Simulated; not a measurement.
Excited configurations of Es: one electron is placed in a higher orbital outside [Rn] 5f11 7s1. The ground configuration is [Rn] 5f11 7s2. Method: non-relativistic Kohn-Sham, r2SCAN, spin-unpolarised, spherical densities, point nucleus; meta-GGA in the generalised Kohn-Sham scheme; relativity is left out, which matters for an element this heavy; computed with a radial shooting solver on a logarithmic mesh with Libxc functionals. Excitation = E - E(ground); binding = E(ion) - E, where the ion is the core of charge +1; n* = 1/sqrt(2 binding) in atomic units, and the quantum defect is n - n*.

| outer orbital | excitation (eV) | binding (eV) | n* | quantum defect | eigenvalue (eV) | <r> (bohr) |
|---|---|---|---|---|---|---|
| 6d | 1.372 | 4.150 | 1.811 | 4.189 | -1.266 | 3.592 |
| 6f | 4.673 | 0.848 | 4.005 | 1.995 | -0.380 | 17.94 |
| 7p | 2.068 | 3.453 | 1.985 | 5.015 | -1.813 | 5.899 |
| 7d | 4.137 | 1.384 | 3.135 | 3.865 | -0.653 | 11.66 |
| 7f | 4.944 | 0.577 | 4.855 | 2.145 | -0.325 | 30.57 |

The Delta-SCF ionisation energy is 5.521 eV (NIST Atomic Spectra Database: 6.368 eV, measured). Self-interaction in the functional shifts the binding energies and quantum defects, so they are the method's values and not measured ones. Relativity is left out here, which matters for elements this heavy. Spin polarisation and multiplet splitting are left out, so open shells lie too high by an amount that depends on their filling.

Beside tabulated values, note that spin-unpolarised runs miss the spin-polarisation part of the exchange energy of open shells.

Timing: 7 timed runs behind this needed 0.15 to 0.28 s of wall time each (median 0.16 s), on one thread (processor not recorded).
